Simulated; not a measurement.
Charge is removed step by step from the 4d up level of At44+, starting from [Kr] 4d(up 5, down 0). All-electron calculation, non-relativistic Kohn-Sham, TPSS, spin-polarised, spherical densities, point nucleus; meta-GGA in the generalised Kohn-Sham scheme; relativity is left out, which matters for an element this heavy. Program: a radial shooting solver on a logarithmic mesh with Libxc functionals.

| removed (e) | E - E(0) (eV) | eigenvalue (eV) | E minus straight line (eV) |
|---|---|---|---|
| 0 | 0.000 | -2254.9 | 0.000 |
| 0.1 | 225.81 | -2261.3 | -2.887 |
| 0.2 | 452.26 | -2267.7 | -5.134 |
| 0.3 | 679.35 | -2274.1 | -6.740 |
| 0.4 | 907.08 | -2280.5 | -7.705 |
| 0.5 | 1135.5 | -2286.9 | -8.027 |
| 0.6 | 1364.5 | -2293.4 | -7.708 |
| 0.7 | 1594.1 | -2299.8 | -6.746 |
| 0.8 | 1824.4 | -2306.2 | -5.140 |
| 0.9 | 2055.4 | -2312.7 | -2.892 |
| 1 | 2287.0 | -2319.1 | 0.000 |

Removing the whole electron costs 2287.0 eV by Delta-SCF, against 2254.9 eV from minus the eigenvalue at the starting occupation. Slater's transition state (half an electron removed) gives 2286.9 eV. Integrating minus the eigenvalue over the occupation (Janak's theorem) gives 2287.0 eV. The mean slope of the eigenvalue, de/dn, is 64.2 eV per electron. Ionisation energy of At44+ in the NIST Atomic Spectra Database: 2266 eV (theoretical).

Time and hardware: 11 timed runs behind this took 0.13 s of wall time each, on one thread (processor not recorded).
